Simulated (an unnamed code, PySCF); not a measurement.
Gas-phase reaction in SMILES: C1CS1 -> [CH-]1CS1 + H+
Structures are relaxed separately at B3LYP-D3(BJ)/def2-TZVP in the unnamed code.

Property: gas-phase deprotonation energy (enthalpy at 298 K, with B3LYP-D3(BJ) rigid-rotor harmonic-oscillator terms from PySCF), in kcal/mol. Valence correlation only, unless marked. Spin-orbit coupling is left out. Non-relativistic. Anions need diffuse functions: def2-D sets add few; the other sets have none. 

```csv
level,program,gas-phase deprotonation energy (kcal/mol)
HF/cc-pVTZ,unnamed code,403.1
BLYP/def2-TZVPD,unnamed code,390.7
revPBE-D3(BJ)/def2-TZVPD,unnamed code + dftd3,394.5
TPSS-D3(BJ)/def2-TZVPD,PySCF + dftd3,395.7
PBE0-D4/def2-TZVPD,unnamed code + dftd4,396.0
BHLYP-D3(BJ)/def2-TZVPD,unnamed code + dftd3,398.6
BHLYP/def2-TZVPD,unnamed code,398.1
r2SCANh/def2-TZVPD,unnamed code,395.6
r2SCAN0-D4/def2-TZVPD,unnamed code + dftd4,396.8
PW6B95-D3(BJ)/def2-TZVPD,PySCF + dftd3,396.6
wB97M-V/def2-TZVPD,unnamed code,391.9
B2PLYP/def2-TZVPD,unnamed code,393.7
MP2/cc-pwCVTZ,unnamed code,399.8
CCSD/cc-pV(D+d)Z,unnamed code,407.8
```
